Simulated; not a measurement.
All-electron atom: No26+ in [Xe] 4f14 5d8.

Method: Dirac Kohn-Sham, LB94 model potential, spin-unpolarised, spherical densities, finite nucleus; open shells fill j = l - 1/2 first; Fermi nuclear charge, rms radius 5.9 fm (estimated from 0.836 A^(1/3) + 0.57 fm); computed with a radial shooting solver on a logarithmic mesh with Libxc functionals.

Energy parts (eV):
| part | energy |
|---|---|
| kinetic | 1302713.57 |
| electron-nucleus | -2591482.29 |
| Hartree | 310551.84 |
(The LB94 potential has no energy functional, so no total or exchange-correlation energy is given.)

Orbitals (lengths in bohr, moments of r in powers of bohr; r(max) is where P^2 peaks):
orbital	occ.	eigenvalue (eV)	r(max)	small-component weight
1s1/2	2	-150616.2	0.006629	1.63e-01
2s1/2	2	-29892.19	0.04109	3.93e-02
2p1/2	2	-29025.40	0.02823	3.97e-02
2p3/2	4	-22493.35	0.03860	3.19e-02
3s1/2	2	-8310.422	0.1168	1.37e-02
3p1/2	2	-7896.974	0.1072	1.37e-02
3p3/2	4	-6351.518	0.1275	1.14e-02
3d3/2	4	-5694.421	0.09717	1.13e-02
3d5/2	6	-5402.114	0.1024	1.08e-02
4s1/2	2	-2736.362	0.2586	5.18e-03
4p1/2	2	-2541.333	0.2533	5.11e-03
4p3/2	4	-2116.378	0.2913	4.22e-03
4d3/2	4	-1806.188	0.2775	4.01e-03
4d5/2	6	-1731.141	0.2879	3.81e-03
4f5/2	6	-1324.831	0.2380	3.50e-03
4f7/2	8	-1303.364	0.2425	3.41e-03
5s1/2	2	-1130.709	0.5161	1.98e-03
5p1/2	2	-1046.459	0.5233	1.89e-03
5p3/2	4	-921.1052	0.5923	1.58e-03
5d3/2	4	-792.4356	0.6137	1.42e-03
5d5/2	4	-771.6451	0.6326	1.35e-03

The highest occupied level is 5d5/2 at -771.65 eV. Summed over all electrons, <r^2> = 10.19 bohr^2, which gives a Langevin (diamagnetic) susceptibility term of -8.07 x 10^-6 cm^3/mol. The electron density at the nucleus is 1.451e+07 e/bohr^3.

The calculation behind this took 0.16 s of wall time on one thread (processor not recorded).
